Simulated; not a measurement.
Question: Fm II, 99 electrons, occupied as [Rn] 5f12 7s1 (the NIST ground configuration). All-electron calculation, scalar-relativistic Kohn-Sham, LB94 model potential, spin-polarised, spherical densities, finite nucleus; open shells are filled with parallel spins first (spin-orbit coupling, left out, can overturn this in heavy ions); Fermi nuclear charge, rms radius 5.89 fm (estimated from 0.836 A^(1/3) + 0.57 fm). Program: a radial shooting solver on a logarithmic mesh with Libxc functionals. Some entries of the table are withheld. Estimate them.

orbital,occ.,eigenvalue (eV),<r> (bohr)
1s up,1,-142997.6,0.01198
1s down,1,-142997.6,0.01198
2s down,1,-27665.33,0.05024
2s up,1,-27665.33,0.05024
2p down,3,-22244.67,0.04803
2p up,3,-22244.67,0.04803
3s up,1,-7181.817,0.1300
3s down,1,-7181.732,0.1300
3p up,3,-5706.137,0.1361
3p down,3,-5706.027,0.1361
3d up,5,-4585.031,0.1244
3d down,5,-4584.957,0.1244
4s up,1,-1925.260,0.2794
4s down,1,-1925.030,0.2795
4p up,3,-1446.569,0.3047
4p down,3,-1446.419,0.3047
4d up,5,-1020.065,0.3146
4d down,5,-1019.934,0.3146
4f up,7,-588.4037,0.3039
4f down,7,-588.2213,0.3040
5s up,1,-450.9930,0.5648
5s down,1,-450.8861,0.5646
5p up,3,-296.1067,0.6425
5p down,3,-295.8193,0.6420
5d up,5,-150.3652,0.7432
5d down,5,-149.8766,0.7422
6s up,1,-74.2364,1.244
6s down,1,-73.3826,1.247
6p up,3,-38.5296,1.586
6p down,3,-38.0259,1.605
5f up,7,(1),1.098
5f down,5,(2),1.109
7s down,0,-15.1127,3.238
7s up,1,-14.2994,3.260

Answer: 
(1) 5f up eigenvalue (eV): -18.8481
(2) 5f down eigenvalue (eV): -18.1938

The calculation behind this needed 0.41 s on one thread (processor not recorded).
